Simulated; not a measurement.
A structure relaxed at PBE-D4/def2-SVP, charge 0, singlet:

```xyz
23

Hf    0.1367    0.4408    0.5130
C    -1.3420   -1.4850   -0.1778
C    -2.1930   -0.5462    0.4705
C    -1.8287   -0.5048    1.8541
C    -0.7497   -1.4036    2.0526
C    -0.4256   -1.9955    0.7924
H    -1.3863   -1.7709   -1.2350
H    -2.9915    0.0399   -0.0010
H    -2.2832    0.1361    2.6183
H    -0.2271   -1.5820    2.9987
H     0.3649   -2.7354    0.6136
C     1.1955   -0.3571   -1.6241
C     2.2199    0.3631   -0.9506
C     1.8320    1.7358   -0.8922
C     0.5797    1.8682   -1.5569
C     0.1712    0.5763   -1.9944
H     1.2013   -1.4324   -1.8402
H     3.1341   -0.0638   -0.5229
H     2.3902    2.5423   -0.4016
H     0.0112    2.7970   -1.6769
H    -0.7473    0.3473   -2.5484
Br   -1.0308    2.6468    1.1757
Br    1.9685    0.3828    2.3331
```

Question: Give its formula, name or SMILES.

Answer: HfCp2Br2 (C₁₀H₁₀Br₂Hf).

Question: Summarise the bond lengths by kind (pairs closer than 1.2 times the sum of covalent radii, bridged metal pairs left out).

Answer: 10 × C–C 1.42 to 1.43 Å; 10 × C–Hf 2.51 to 2.56 Å; 2 × Br–Hf 2.58 Å; 10 × C–H 1.10 Å. The metal has 12 neighbours: C 2.52 Å, C 2.53 Å, C 2.56 Å, C 2.56 Å, C 2.52 Å, C 2.51 Å, C 2.55 Å, C 2.55 Å, C 2.55 Å, C 2.51 Å, Br 2.58 Å, Br 2.58 Å.

In the def2 sets Hf takes a core potential; there is no spin–orbit coupling. The relaxation made no stability test and no search for a lower SCF solution.

Timing: the PBE-D4/def2-SVP relaxation behind this (23 atoms in its input) took 39 s of wall time on 4 threads of Arm Neoverse V1. Launch command: `dft run in.yaml --threads 4 --pin off --events-out ev --progress --plain --max-ram 6963MiB`. The host was shared, so the time is rough. The program was a development build.
